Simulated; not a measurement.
Start from `CO[Si](F)(Cl)Cl` and change one atom or group to get `CO[Si](N)(F)Cl`.

PBE0-D4/def2-TZVP geometries, multiplicity 1. Each molecule was computed in one conformer, which needn't be the lowest.

| property | `CO[Si](F)(Cl)Cl` |
| --- | --- |
| LUMO energy (PBE0/def2-TZVPP) / eV | 0.52 |
| HOMO energy (PBE0/def2-TZVPP) / eV | -9.21 |
| HOMO–LUMO gap (B3LYP/def2-TZVPP) / eV | 9.18 |
| HOMO–LUMO gap (ωB97M-V/def2-TZVPP) / eV | 14.05 |
| HOMO energy (B3LYP/def2-TZVPP) / eV | -8.95 |
| size of the dipole moment (ωB97M-V/def2-TZVPP) / D | 2.02 |

(1) Give the same properties after the change, and the shifts. (An estimate is asked.)

## Answers

(1) Computed: 
| property | `CO[Si](N)(F)Cl` | shift |
| --- | --- | --- |
| LUMO energy (PBE0/def2-TZVPP) / eV | 0.78 | 0.26 |
| HOMO energy (PBE0/def2-TZVPP) / eV | -8.14 | 1.07 |
| HOMO–LUMO gap (B3LYP/def2-TZVPP) / eV | 8.28 | -0.90 |
| HOMO–LUMO gap (ωB97M-V/def2-TZVPP) / eV | 12.80 | -1.25 |
| HOMO energy (B3LYP/def2-TZVPP) / eV | -7.86 | 1.09 |
| size of the dipole moment (ωB97M-V/def2-TZVPP) / D | 1.57 | -0.45 |

With PBE0 the HOMO rises by 1.07 eV and the LUMO rises by 0.26 eV, so the gap narrows by about 0.81 eV. PBE moves the HOMO by 0.99 eV and ωB97M-V by 1.04 eV. The zero-point energy changes by 63.4 kJ/mol with +6 modes. Dipoles are sizes alone; their direction can turn.

B3LYP here is the variant with VWN-RPA as its local correlation; programs differ in this.

Positive LUMOs are unbound, so they and the gaps depend on the basis.

Wall times of runs on species here (9 to 11 atoms): PBE0-D4/def2-TZVPP single point (2 runs), 2.4 to 3.4 s each; B97M-V/def2-TZVPP single point (2 runs), 4.8 to 10 s each; wB97M-V/def2-TZVPP single point (2 runs), 7 to 12 s each; PBE0-D4/def2-TZVP relaxation (2 runs), 23 to 45 s each; PBE0-D4/def2-TZVP vibrational analysis (2 runs), 1.7 to 2.9 min each. They ran on 4 threads of Arm Neoverse V2 (where recorded). Some hosts were shared, and the program was a development build.
